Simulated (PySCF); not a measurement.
**Lr⁹⁰⁺: fine-structure interval**

Lr⁹⁰⁺ [Ne] 3s2 3p1 [3p1/2^1, M_J = 1/2] → Lr⁹⁰⁺ [Ne] 3s2 3p1 [3p3/2^1, M_J = 3/2], as a difference of total energies. Computed with PySCF 2.14 in an uncontracted even-tempered set (17 s from 42 bohr⁻², ratio 2.4; 15 p from 54 bohr⁻², ratio 2.4; 4 d from 170 bohr⁻², ratio 2.6; 4 f from 260 bohr⁻², ratio 2.6), with the two-component X2C-1e Hamiltonian. Correlated levels: 1s2 frozen; the 48 highest virtual spinors dropped. "Screened" scales the spin-orbit matrix elements by Boettger's factors to mimic the two-electron term; Breit and QED terms are absent.

| method | fine-structure interval (cm⁻¹) |
| --- | --- |
| GHF (screened spin-orbit) | 15444000 |
| GMP2 (screened spin-orbit) | 15432000 |
| GHF (bare spin-orbit) | 15841000 |
